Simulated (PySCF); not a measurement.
## Radial density of Rn (radon, neutral)

M06-2X, [Rn], closed-shell 1S. Computed with PySCF 2.14 in cc-pVTZ-PP with ECP60MDF (5s4p3d1f, 39 functions), with a scalar-relativistic core potential. This is the valence pseudo-density: the core potential removes the inner electrons and smooths the orbitals near the nucleus.

```
r (bohr)  4πr²ρ (e/bohr)
 0.00274       1.461e-05
 0.00461       3.996e-05
 0.00776       0.0001032
  0.0131       0.0002323
  0.0220       0.0004137
  0.0369       0.0006030
  0.0621       0.0007187
   0.104        0.001956
   0.176         0.01730
   0.296          0.3267
   0.497           7.476
   0.836           25.21
    1.41           9.696
    2.37           3.951
    3.98          0.5444
    6.69         0.01038
```

Energies and moments cover only the electrons outside the core potential. Spin-orbit coupling, which splits the p, d and f shells strongly at this Z, is absent.

The PySCF run behind this took 1.6 s of wall time on one thread of Arm Neoverse V1. The host was shared with other jobs. Work shared with other runs, such as the integrals, isn't counted.
